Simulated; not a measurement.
Steps of a relaxation of CH3ClF2Si (`FC(F)([SiH3])Cl`) with RKS PBE-D4/def2-SVP.

```sh
$ dft run in.yaml --threads 4 --pin off --events-out ev --progress --plain --max-ram 10444MiB
```

```yaml
crystal:
  periodic: [false, false, false]
  atoms:
    - {symbol: F, position_ang: [1.493600, -0.535200, 1.163000]}
    - {symbol: C, position_ang: [0.920600, -0.071100, -0.034200]}
    - {symbol: F, position_ang: [1.313100, -0.957700, -0.985700]}
    - {symbol: Si, position_ang: [-0.832100, -0.014800, 0.039200]}
    - {symbol: Cl, position_ang: [1.583000, 1.524300, -0.435100]}
    - {symbol: H, position_ang: [-1.420300, 0.931800, 1.080100]}
    - {symbol: H, position_ang: [-1.502100, 0.404200, -1.241100]}
    - {symbol: H, position_ang: [-1.463600, -1.338700, 0.357900]}
basis:
  gaussian: {orbitals: def2-SVP}
hamiltonian: {xc: pbe, dispersion: d4}
relax: {f_tol: 0.03, max_steps: 200}
```

Positions (Å) and forces (eV/Å) along the path, 7 of 7 steps:

```xyz
8
step=1 energy=-26891.9717 eV
F     1.494   -0.535    1.163   -0.497    0.580   -0.809
C     0.921   -0.071   -0.034    4.146   -1.009    0.743
F     1.313   -0.958   -0.986    0.143   -0.155   -0.289
Si   -0.832   -0.015    0.039   -5.454    0.409    0.604
Cl    1.583    1.524   -0.435    0.318    0.487    0.001
H    -1.420    0.932    1.080    0.549   -0.126   -0.133
H    -1.502    0.404   -1.241    0.440    0.030   -0.152
H    -1.464   -1.339    0.358    0.354   -0.216    0.036
8
step=2 energy=-26892.3452 eV
F     1.457   -0.510    1.155   -0.279    0.254   -0.543
C     0.905   -0.075   -0.042    2.057   -0.687    0.570
F     1.304   -0.962   -0.995    0.085    0.012   -0.072
Si   -0.924   -0.017    0.048   -2.349    0.199    0.184
Cl    1.586    1.530   -0.421    0.180    0.337   -0.088
H    -1.355    0.962    1.121    0.129   -0.181   -0.184
H    -1.453    0.416   -1.298    0.093   -0.053    0.160
H    -1.429   -1.402    0.376    0.085    0.120   -0.024
8
step=3 energy=-26892.4622 eV
F     1.456   -0.500    1.152    0.177   -0.050   -0.082
C     0.943   -0.092   -0.038   -0.228   -0.073    0.019
F     1.341   -0.965   -1.000    0.177   -0.007    0.090
Si   -0.979   -0.018    0.049   -0.131    0.054   -0.010
Cl    1.602    1.542   -0.426    0.137    0.102   -0.029
H    -1.349    0.956    1.124   -0.035   -0.009    0.002
H    -1.472    0.421   -1.295   -0.043   -0.005    0.004
H    -1.451   -1.402    0.379   -0.053   -0.013    0.006
8
step=4 energy=-26892.4567 eV rejected
F     1.487   -0.499    1.137   -0.272    0.106   -0.003
C     0.935   -0.084   -0.038    0.653   -0.178    0.005
F     1.373   -0.960   -0.986   -0.258    0.091   -0.024
Si   -1.005   -0.018    0.048    0.140    0.041   -0.004
Cl    1.663    1.543   -0.431   -0.250   -0.072    0.030
H    -1.379    0.949    1.130   -0.010   -0.005   -0.026
H    -1.508    0.416   -1.295   -0.001    0.005    0.027
H    -1.474   -1.405    0.379   -0.003    0.013   -0.004
8
step=5 energy=-26892.4702 eV
F     1.479   -0.501    1.145   -0.002    0.007   -0.027
C     0.948   -0.094   -0.037   -0.001   -0.054   -0.002
F     1.366   -0.965   -0.993   -0.002    0.023    0.032
Si   -0.987   -0.017    0.048    0.001    0.005    0.001
Cl    1.622    1.544   -0.429   -0.003    0.020   -0.003
H    -1.368    0.953    1.124    0.008    0.002    0.001
H    -1.495    0.421   -1.291    0.008    0.002   -0.003
H    -1.473   -1.398    0.377   -0.009   -0.005    0.001
8
step=6 energy=-26892.4705 eV
F     1.483   -0.500    1.144    0.001    0.004   -0.002
C     0.949   -0.096   -0.037   -0.015   -0.039    0.009
F     1.370   -0.965   -0.991    0.002    0.004    0.000
Si   -0.987   -0.019    0.048    0.001    0.010   -0.002
Cl    1.612    1.546   -0.430    0.003    0.021   -0.005
H    -1.362    0.952    1.125    0.002    0.000   -0.001
H    -1.489    0.422   -1.292    0.001    0.001    0.000
H    -1.484   -1.397    0.377    0.004   -0.002    0.000
8
step=7 energy=-26892.4705 eV
F     1.484   -0.500    1.144   -0.003    0.003   -0.001
C     0.948   -0.099   -0.036   -0.004   -0.012    0.004
F     1.372   -0.966   -0.990   -0.003    0.003    0.000
Si   -0.988   -0.019    0.048    0.008    0.000   -0.001
Cl    1.607    1.547   -0.430    0.004    0.009   -0.002
H    -1.360    0.953    1.125   -0.001   -0.001    0.000
H    -1.487    0.424   -1.292    0.000   -0.001    0.001
H    -1.485   -1.397    0.376   -0.001    0.000    0.000
```

Run time 7.5 s (4 threads of an Arm Neoverse V1 on a shared host); peak host memory 0.15 GiB.
